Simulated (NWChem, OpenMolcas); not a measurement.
## CH2BCl2F (SMILES FB(Cl)CCl): methods side by side

CH2BCl2F has 7 atoms, charge 0, and is taken as a singlet. As SMILES, `FB(Cl)CCl`. The shape is that of a PBE0-D4/def2-TZVP optimisation. This is one conformer, not always the lowest.

Quantity: the HOMO–LUMO gap, in eV. The values are calculated.

```csv
level,kind,program,value (eV),CPU time
SVWN5/6-31G* (spherical functions),LDA,OpenMolcas,4.85,-
BLYP/6-31G* (spherical functions),GGA,OpenMolcas,5.04,-
revPBE/6-31G* (spherical functions),GGA,OpenMolcas,5.06,-
TPSS/6-31G* (spherical functions),meta-GGA,OpenMolcas,5.27,-
r2SCAN/6-31G* (spherical functions),meta-GGA,OpenMolcas,5.61,-
M06-2X/6-31G* (spherical functions),hybrid meta-GGA,OpenMolcas,9.79,-
PBE0/6-31G* (spherical functions),global hybrid,OpenMolcas,7.44,-
B3LYP/6-31G* (Cartesian functions),global hybrid,NWChem,6.97,36 s
```

The values span 4.85 to 9.79 eV. Orbital gaps aren't excitation energies; they tend to grow with the share of exact exchange. Times are those of the runs behind each value, whatever else they computed, on shared processors: orders of magnitude only.

Hardware for the timed runs behind this: one thread of Arm Neoverse V1 or Intel Xeon Platinum 8488C (Sapphire Rapids). The hosts were shared with other jobs.
